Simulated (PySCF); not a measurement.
## Structure from NMR data

Molecular formula: C4H11NO3Si. Simulated spectra:

1H NMR (300 MHz, computed): δ 8.16 (s, 1H), 6.58 (q, 1H), 5.48 (q, 1H), 1.51 (d, 3H), 0.13 (d, 3H), 0.07 (br s, 2H).

13C{1H} NMR (computed): δ 167.7 (CH), 90.6 (CH), 25.5 (CH3), 3.9 (CH3).

One averaged value for each set of equivalent atoms, isolated molecule, a single conformation, non-relativistic. Geometry from GFN2-xTB; PBE0/pcSseg-1 with gauge-including orbitals; PySCF 2.14.

δ = σ(ref) − σ, references computed at the same level: 1H, 13C vs TMS.

Question: Which of these isomers gave the spectra?
A. CO[Si@@H](N)O[C@H](C)C=O
B. C[C@@H](OC=O)O[Si@@H](C)N
C. CN[Si@@H](O)O[C@@H](C)C=O
D. CN[Si@@H](O)O[C@H](C)C=O
E. CN(C)[SiH2]OCC(=O)O

Answer: B. 

1. Rings plus π bonds: 1 (no ring in the answer).
2. 4 carbon signals for 4 carbons: no two carbons are equivalent.
3. Carbon types of the structure: 2 × CH, 2 × CH3, leaving 3 H on heteroatoms.
4. δC 167.7: ester carbonyl carbon; it is a carbonyl in resonance with an O or N lone pair, the region of acids, esters and amides.
5. δC 90.6: sp3 carbon bearing two oxygens; 2 electronegative neighbours deshield it.
6. δC 25.5: methyl carbon; a saturated carbon with 1 carbon neighbour and no heteroatom attached.
7. δH 0.13: hydrogen on a methyl carbon bonded to Si; an electropositive neighbour shields it, as in TMS itself.
8. δH 0.07: hydrogen on a nitrogen bonded to Si; labile proton, position sensitive to the medium.

The others: CN[Si@@H](O)O[C@@H](C)C=O has carbons computed at 212.3, 78.0, 29.2, 19.0; CN[Si@@H](O)O[C@H](C)C=O has carbons computed at 212.4, 80.3, 29.4, 19.2; CN(C)[SiH2]OCC(=O)O would give 3 carbon signals, not 4; CO[Si@@H](N)O[C@H](C)C=O has carbons computed at 214.5, 75.1, 49.7, 20.1.

OH/NH shifts are gas-phase values; hydrogen bonding in solution moves them, usually downfield. Shifts are as computed. Against solution values, carbons near 30 ppm lie about +3 ppm off and those near 130 ppm about +5 ppm. Of 1309 compounds with measured shifts, 239 miss one by over three times the rms of a fit or turn the order of signals round; such compounds aren't used in these exercises. No couplings were computed; multiplicities are counted from neighbouring protons, with m where these are inequivalent, close in shift, in a saturated or five-membered ring or joined by F or P, and br s for small geminal =CH2 splittings.

Cost: 5 timed runs behind this (PBE0/pcSseg-1 NMR shielding; inputs of 20 atoms) took 47 to 83 s of wall time each (median 80 s), on one thread of Arm Neoverse N1 or Arm Neoverse V1. The hosts were shared with other jobs.
